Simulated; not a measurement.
Ne+, 9 electrons, occupied as [He] 2s2 2p5.

Method: non-relativistic Kohn-Sham, PBE, spin-polarised, spherical densities, point nucleus; open shells are filled with parallel spins first; computed with a radial shooting solver on a logarithmic mesh with Libxc functionals.

Energy parts (Ry):
part                      energy
total                 -256.11701
kinetic                255.57586
electron-nucleus      -605.62882
Hartree                117.58793
exchange-correlation   -23.65198

Orbitals (lengths in bohr, moments of r in powers of bohr; <r^-3> diverges for s and p1/2; r(max) is where P^2 peaks):
1s up: occ. 1; eigenvalue (Ry) -62.66429; r(max) 0.1029; <1/r> 9.601; <r^2> 0.03378
1s down: occ. 1; eigenvalue (Ry) -62.59958; r(max) 0.1028; <1/r> 9.608; <r^2> 0.03371
2s up: occ. 1; eigenvalue (Ry) -4.14735; r(max) 0.6717; <1/r> 1.695; <r^2> 0.8967
2s down: occ. 1; eigenvalue (Ry) -4.00029; r(max) 0.6747; <1/r> 1.679; <r^2> 0.9144
2p up: occ. 3; eigenvalue (Ry) -2.44147; r(max) 0.6011; <1/r> 1.549; <r^-3> 12.96; <r^2> 0.9915
2p down: occ. 2; eigenvalue (Ry) -2.29262; r(max) 0.6069; <1/r> 1.527; <r^-3> 12.61; <r^2> 1.036

The highest occupied level is 2p down at -31.193 eV. Spin moment in Bohr magnetons: 1. Virial ratio -V/T = 2.00212. The electron density at the nucleus is 624.3 e/bohr^3. The density falls to 0.001 e/bohr^3 at r = 2.63 bohr. Summed over all electrons, <r^2> = 6.925 bohr^2, which gives a Langevin (diamagnetic) susceptibility term of -5.48 x 10^-6 cm^3/mol. The spin density at the nucleus is -0.0174 e/bohr^3 (1s -0.3773, 2s 0.3600), a Fermi contact field of -0.91 T.

Run time: the calculation behind this needed 0.09 s of wall time on one thread (processor not recorded).
